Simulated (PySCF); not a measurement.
The scaffold ethynyl-X carries different groups X. Isolated molecules, 0 K electronic values unless said otherwise. One relaxed conformer stands for each flexible species; it need not be the lowest. Strings in code marks are SMILES.

The four lowest singlet excitations (Tamm–Dancoff). All values below come from ωB97X-D3(BJ)/def2-TZVP // B3LYP-D3(BJ)/def2-TZVP (PySCF). Excitations are Tamm–Dancoff values on a coarser integration grid. The basis has no diffuse functions, so Rydberg states are missing or too high.

```
state  energy (eV)  wavelength (nm)  oscillator strength
-----  -----------  ---------------  -------------------
S1            4.93              251                0.000
S2            5.11              243                0.000
S3            5.11              243                0.000
S4            9.10              136                0.064
```

Task: Which member gives these states?
(A) `C#CC=C`
(B) `C#CC#C`
(C) `C#COC`
(D) `[C-]#[N+]C#C`

Result: B, `C#CC#C`
